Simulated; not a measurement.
Values are calculated unless marked as measured or tabulated.
Species: Np70+. Configuration: [Ar] 3d5. Code: a radial shooting solver on a logarithmic mesh with Libxc functionals. Model: Dirac Kohn-Sham, relativistic LDA (MacDonald-Vosko exchange, VWN5 correlation), spin-unpolarised, spherical densities, finite nucleus; open shells fill j = l - 1/2 first; Fermi nuclear charge, rms radius 5.7436 fm.

Unscreened Slater integrals over Kohn-Sham orbitals (cm^-1). Large and small components are both included.

| integral | value |
|---|---|
| F0(3d5/2,3d5/2) | 1526100 |
| F2(3d5/2,3d5/2) | 790940 |
| F4(3d5/2,3d5/2) | 512160 |
| F0(3d5/2,3d3/2) | 1554000 |
| F2(3d5/2,3d3/2) | 798870 |
| G2(3d5/2,3d3/2) | 772900 |
| G4(3d5/2,3d3/2) | 500090 |
| F0(3d5/2,3p3/2) | 1410600 |
| F2(3d5/2,3p3/2) | 670600 |
| G1(3d5/2,3p3/2) | 691280 |
| G3(3d5/2,3p3/2) | 468320 |
| F0(3d5/2,3p1/2) | 1504700 |
| G3(3d5/2,3p1/2) | 538510 |
| F0(3d3/2,3d3/2) | 1584400 |
| F2(3d3/2,3d3/2) | 809590 |
| F0(3d3/2,3p3/2) | 1432500 |
| F2(3d3/2,3p3/2) | 666400 |
| G1(3d3/2,3p3/2) | 668960 |
| G3(3d3/2,3p3/2) | 452830 |
| F0(3d3/2,3p1/2) | 1532000 |
| G1(3d3/2,3p1/2) | 833780 |
| F0(3p3/2,3p3/2) | 1345600 |
| F2(3p3/2,3p3/2) | 664530 |
| F0(3p3/2,3p1/2) | 1420800 |
| G2(3p3/2,3p1/2) | 654190 |
| F0(3p1/2,3p1/2) | 1517400 |

Run time: the run behind this took 0.06 s (wall time) on one thread (processor not recorded).
